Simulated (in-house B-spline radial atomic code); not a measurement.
Inner levels of moscovium as electrons are removed. A shift is the extra binding of the orbital against the neutral atom ([Rn] 5f14 6d10 7s2 7p3). The density at the nucleus is averaged over the nuclear charge. Computed with a radial B-spline atomic code at the basis-set limit: Dirac-Hartree-Fock, average of the configuration, finite nuclei.

For ions that NIST doesn't list, the configuration is carried over from the isoelectronic series.

| ion | configuration | shift of 3p3/2 (eV) | shift of 4s1/2 (eV) | shift of 2s1/2 (eV) | radius of 3p3/2 (bohr) | radius of 4s1/2 (bohr) | radius of 2s1/2 (bohr) | Σ<r²> (bohr²) | change of density at nucleus (bohr⁻³) |
| --- | --- | --- | --- | --- | --- | --- | --- | --- | --- |
| Mc71+ | [Kr] 4d8 | 4237.76 | 3859.87 | 4407.16 | 0.11652 | 0.20703 | 0.038147 | 1.1745 | -98915.6 |
| Mc72+ | [Kr] 4d7 | 4361.36 | 3962.65 | 4548.44 | 0.1164 | 0.20652 | 0.038143 | 1.1074 | -91592.7 |
| Mc73+ | [Kr] 4d6 | 4485.83 | 4066.01 | 4690.91 | 0.11628 | 0.20602 | 0.038139 | 1.0414 | -84170.5 |
| Mc74+ | [Kr] 4d5 | 4611.16 | 4169.96 | 4834.58 | 0.11616 | 0.20552 | 0.038135 | 0.97638 | -76649 |
| Mc75+ | [Kr] 4d4 | 4737.35 | 4274.5 | 4979.43 | 0.11604 | 0.20502 | 0.038131 | 0.9124 | -69026.4 |
| Mc76+ | [Kr] 4d3 | 4864.4 | 4379.62 | 5125.48 | 0.11592 | 0.20452 | 0.038127 | 0.84943 | -61304.2 |
| Mc77+ | [Kr] 4d2 | 4992.31 | 4485.32 | 5272.71 | 0.11579 | 0.20401 | 0.038123 | 0.78744 | -53480.7 |
| Mc78+ | [Kr] 4d1 | 5121.07 | 4591.62 | 5421.14 | 0.11567 | 0.20351 | 0.038119 | 0.72642 | -45557.6 |
| Mc79+ | [Ar] 3d10 4s2 4p6 | 5250.7 | 4698.49 | 5570.75 | 0.11554 | 0.20301 | 0.038115 | 0.66635 | -37534.7 |
| Mc80+ | [Ar] 3d10 4s2 4p5 | 5380.74 | 4800.46 | 5725.7 | 0.11554 | 0.20249 | 0.038108 | 0.60855 | -50142.2 |

Time and hardware: 11 timed runs behind this took 0.58 to 2.9 s of wall time each (median 0.71 s), on one thread (processor not recorded).
